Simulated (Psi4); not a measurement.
Cl₃Sn (SMILES [Cl][Sn+]([Cl])[Cl]), charge +1, singlet, geometry from GFN2-xTB (such geometries of metal compounds can be far from the true shape) (all electrons, no relativity), with bond 3-1 at 1.3 times its length.

Input for Psi4:
```
memory 2 GB

molecule {
1 1
  Sn   -0.00000000    0.00000000    0.00000000
  Cl    2.22169726   -0.28046629   -0.42811001
  Cl   -1.22606202   -1.28640164    2.37199430
  Cl   -1.27857262    1.27000601   -1.39650099
}

set basis 3-21g
set scf_type pk

energy('r2scan')
print_variables()
```

Q: Estimate the total energy that Psi4 1.11 with R2SCAN/3-21G returns for this input.

A: -7372.6522 Eh

Q: Estimate the number of basis functions that R2SCAN/3-21G returns for this input.

A: 72

Q: Give the nuclear repulsion energy at the level R2SCAN/3-21G.

A: 652.2349 Eh
